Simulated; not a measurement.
`[CH3][AlH-]([CH3])[OH+][SiH3]`, charge 0, multiplicity 1.

**Question.** Give a relaxed structure at PBE0-D4/def2-TZVP (the Gaussian-basis code of the program). (An estimate is asked.)

**Answer.** The calculation gave: 
Cartesian coordinates in Å:
```
C -0.548 2.131 -0.569
Al 0.434 0.547 0.053
C 1.136 0.488 1.887
O -0.856 -0.940 -0.052
Si -0.384 -2.155 -1.152
H -1.340 2.424 0.129
H 0.117 2.996 -0.662
H -1.012 1.979 -1.548
H 1.257 -0.297 -1.075
H 0.373 0.751 2.629
H 1.531 -0.497 2.154
H 1.953 1.205 2.020
H -1.663 -1.068 0.453
H 0.871 -2.800 -0.727
H -0.362 -1.638 -2.532
H -1.506 -3.126 -1.008
```
Point group Cs.
This is one stationary point; other conformers may exist.

Wall-clock time of a run on this molecule: PBE0-D4/def2-TZVP vibrational analysis, 5.6 min. It ran on 4 threads of Arm Neoverse V2. Shared host; development build.
